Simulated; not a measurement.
The mean radii <r> (bohr) of the occupied orbitals of an atom or ion are listed with their occupations. All-electron calculation, scalar-relativistic Kohn-Sham, BLYP, spin-unpolarised, spherical densities, point nucleus. Program: a radial shooting solver on a logarithmic mesh with Libxc functionals.

| orbital | occ. | <r> |
|---|---|---|
| 1s | 2 | 0.01320 |
| 2s | 2 | 0.05541 |
| 2p | 6 | 0.05199 |
| 3s | 2 | 0.1430 |
| 3p | 6 | 0.1479 |
| 3d | 10 | 0.1347 |
| 4s | 2 | 0.3091 |
| 4p | 6 | 0.3341 |
| 4d | 10 | 0.3462 |
| 4f | 14 | 0.3405 |
| 5s | 2 | 0.6388 |
| 5p | 6 | 0.7209 |
| 5d | 10 | 0.8435 |
| 6s | 2 | 1.416 |
| 6p | 6 | 1.776 |
| 7s | 1 | 3.765 |
| 5f | 6 | 1.417 |

Name the element and its charge.

Answer. Z = 94, plutonium, charge +1: Pu+ in [Rn] 5f6 7s1. The 1s radius gives Z: for a bare nucleus <r> = (2 gamma + 1)/(2Z) with gamma = sqrt(1 - (Z/c)^2), 0.01306 bohr for Z = 94, and screening makes it slightly larger (0.01320 here). The occupations add up to 93, and the charge is Z minus that.

Timing: the calculation behind this took 0.2 s on one thread (processor not recorded).
